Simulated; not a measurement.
Task: The polonium ion Po11+ is in [Xe] 4f14 5d5. All-electron calculation, scalar-relativistic Kohn-Sham, r2SCAN, spin-polarised, spherical densities, finite nucleus; meta-GGA in the generalised Kohn-Sham scheme; Fermi nuclear charge, rms radius of each element as measured or else 0.836 A^(1/3) + 0.57 fm. Program: a radial shooting solver on a logarithmic mesh with Libxc functionals. Open shells are filled with parallel spins first. One electron is removed from 4f, 5p, 5d, 5s in turn, with full relaxation. Which removal costs least, and what does each cost?

Result: 5d 214.73 eV; 5p 290.84 eV; 5s 362.07 eV; 4f 379.58 eV. The 5d electron leaves first.

Time and hardware: 5 timed runs behind this took 0.33 to 0.37 s of wall time each (median 0.34 s), on one thread (processor not recorded).
